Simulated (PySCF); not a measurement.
ClIn, charge +1, doublet, geometry from GFN2-xTB (such geometries of metal compounds can be far from the true shape) (a state made from the parent by changing its charge; the spin is typed, not shown lowest) (core potentials on In).

The PySCF input:
```python
from pyscf import gto, scf, dft

mol = gto.Mole()
mol.atom = '''
    In   -0.000000   -0.000000   -0.646466
    Cl    0.000000    0.000000    1.863344
'''
mol.basis = 'def2-tzvp'
mol.ecp = {'In': 'def2-tzvp'}
mol.charge = 1
mol.spin = 1
mol.verbose = 4
mol.build()

mf = dft.UKS(mol)
mf.xc = 'bhandhlyp'
mf.kernel()
```

Question: Give the number of basis functions at the level BHANDHLYP/def2-TZVP in PySCF.

Answer: 87

Question: Estimate the total energy that BHANDHLYP/def2-TZVP returns for this input.

Answer: -649.979378 Ha

Question: What is the computed Mulliken (on the basis functions themselves) charges in atom order (BHANDHLYP/def2-TZVP)?

Answer: In1 0.79, Cl2 0.21

Question: What <S^2> does BHANDHLYP/def2-TZVP give?

Answer: 0.755

These values belong to the state on which the SCF converged, which isn't shown to be the lowest.
